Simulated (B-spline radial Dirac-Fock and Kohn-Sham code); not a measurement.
## Core-hole lifetimes of Es

System: atomic einsteinium, configuration [Rn] 5f9 6d2 7s2 (an excited configuration).

These are calculated numbers from a radial atomic solver; the model is independent-particle radiative and Coulomb Auger rates from relativistic LDA hole-state orbitals, with Dirac-Fock energies.

Partial widths are in eV. Coster-Kronig decay leaves a hole in the same principal shell; its rates are the weakest part of the model, often 1.5 to 2.5 times too large and more for N holes. Holes without an open Auger channel, or with an unreliable SCF state, are not listed.

| hole | radiative | Auger | Coster-Kronig | total | fluorescence yield | lifetime (fs) |
| --- | --- | --- | --- | --- | --- | --- |
| K (1s) | 122 | 2.36 | 0 | 124 | 0.981 | 0.00531 |
| L1 (2s) | 3.60 | 2.35 | 11.4 | 17.3 | 0.207 | 0.0380 |
| L2 (2p1/2) | 6.12 | 3.16 | 2.70 | 12.0 | 0.511 | 0.0550 |
| L3 (2p3/2) | 5.04 | 4.99 | 0 | 10.0 | 0.503 | 0.0656 |
| M1 (3s) | 0.184 | 1.84 | 18.4 | 20.4 | 0.00902 | 0.0323 |
| M2 (3p1/2) | 0.194 | 1.93 | 13.7 | 15.8 | 0.0123 | 0.0416 |
| M3 (3p3/2) | 0.219 | 2.86 | 8.85 | 11.9 | 0.0184 | 0.0552 |
| M4 (3d3/2) | 0.297 | 3.95 | 0.424 | 4.67 | 0.0635 | 0.141 |
| M5 (3d5/2) | 0.271 | 4.26 | 0 | 4.53 | 0.0598 | 0.145 |
| N1 (4s) | 0.0124 | 0.586 | 14.9 | 15.5 | 0.000799 | 0.0424 |
| N2 (4p1/2) | 0.0149 | 0.626 | 11.5 | 12.1 | 0.00122 | 0.0542 |
| N3 (4p3/2) | 0.0102 | 0.722 | 9.02 | 9.76 | 0.00105 | 0.0675 |
| N4 (4d3/2) | 0.00686 | 0.863 | 5.38 | 6.25 | 0.00110 | 0.105 |
| N5 (4d5/2) | 0.00528 | 0.987 | 5.87 | 6.86 | 0.000769 | 0.0960 |
| N6 (4f5/2) | 0.000246 | 0.666 | 0.00234 | 0.668 | 0.000369 | 0.985 |
| N7 (4f7/2) | 0.000218 | 0.757 | 0 | 0.758 | 0.000288 | 0.869 |
